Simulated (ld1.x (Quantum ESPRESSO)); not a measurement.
Pseudopotential generation for Fr (Z = 87): RRKJ, LDA (PZ), scalar-relativistic.

ld1.x (Quantum ESPRESSO) 7.5 was run on this input:

```
&input
   title='Fr', zed=87., rel=1, dft='PZ', iswitch=3,
   config='[Rn] 5f-2 6d0 7s0.5 7p0',
   nld=4, rlderiv=4.55, eminld=-3.0, emaxld=5.0, deld=0.02
 /
 &inputp
   pseudotype=2, tm=.false., rho0=0.001, lloc=2,
   nlcc=.true., rcore=0.60,
   file_pseudopw='Fr.UPF', file_wfcaegen='ae.wfc', file_wfcncgen='nc.wfc', file_beta='beta', file_chi='chi'
 /
4
7S  1  0   0.50   0.00  4.20  4.20  0.0
6P  2  1   6.00   0.00  3.65  3.65  0.0
5F  4  3  -2.00  -0.05  3.20  3.20  0.0
6D  3  2   0.00   0.00  1.05  1.05  0.0
 &test
   configts(1)='6p6 6d0 7s0.5 7p0'
 /
```

Command:

```bash
ld1.x < Fr.in > Fr.out
```

The program printed (shortened: banner, matrices, multipoles, cross overlaps and the repeated all-electron block are left out):

```
[... start of the log left out ...]
     s(3D/3D) =  1.000000  <r> =   0.1484  <r2> =    0.0258  r(max) =   0.1220
     s(5S/5S) =  1.000000  <r> =   0.7491  <r2> =    0.6276  r(max) =   0.7023
     s(5P/5P) =  1.000000  <r> =   0.8473  <r2> =    0.8070  r(max) =   0.7859
     s(4D/4D) =  1.000000  <r> =   0.3916  <r2> =    0.1766  r(max) =   0.3576
     s(6S/6S) =  1.000000  <r> =   1.7570  <r2> =    3.4630  r(max) =   1.5826
     s(5D/5D) =  1.000000  <r> =   1.0347  <r2> =    1.2229  r(max) =   0.9131
     s(4F/4F) =  1.000000  <r> =   0.3972  <r2> =    0.1864  r(max) =   0.3156
     s(6P/6P) =  1.000000  <r> =   2.2504  <r2> =    5.7480  r(max) =   1.9330
     s(6D/6D) =  1.000000  <r> =   4.8806  <r2> =   28.6457  r(max) =   3.5665
     s(7S/7S) =  1.000000  <r> =   4.9748  <r2> =   27.9135  r(max) =   4.3021
     s(7P/7P) =  1.000000  <r> =   7.0497  <r2> =   56.0802  r(max) =   6.1049

     ------------------------ End of All-electron run ------------------------

     --------------------- Generating NC pseudopotential ---------------------

      Generating local pot.: lloc=2, matching radius rcloc =   1.0500

      Computing core charge for nlcc:

       r > 0.60 : true rho core
       r < 0.60 : rho core = a sin(br)/r    a=  84.29  b=   3.86

      Integrated core pseudo-charge :  33.60
     Message from routine compute phi:
     negative determinant

      ld=   0.024762 f2ae -0.142466 faenor  0.347270
           0        1288        1287   100.39293952668399

 %%%%%%%%%%%%%%%%%%%%%%%%%%%%%%%%%%%%%%%%%%%%%%%%%%%%%%%%%%%%%%%%%%%%%%%%%%%%%%
     Error in routine compute_chi (1):
     n is too large
 %%%%%%%%%%%%%%%%%%%%%%%%%%%%%%%%%%%%%%%%%%%%%%%%%%%%%%%%%%%%%%%%%%%%%%%%%%%%%%

     stopping ...
```

The run stopped because the Bessel-function wave could not be built (negative determinant in compute_phi), and the routine for χ then failed on it.

The run took about 0.15 s on one core of a shared server CPU.
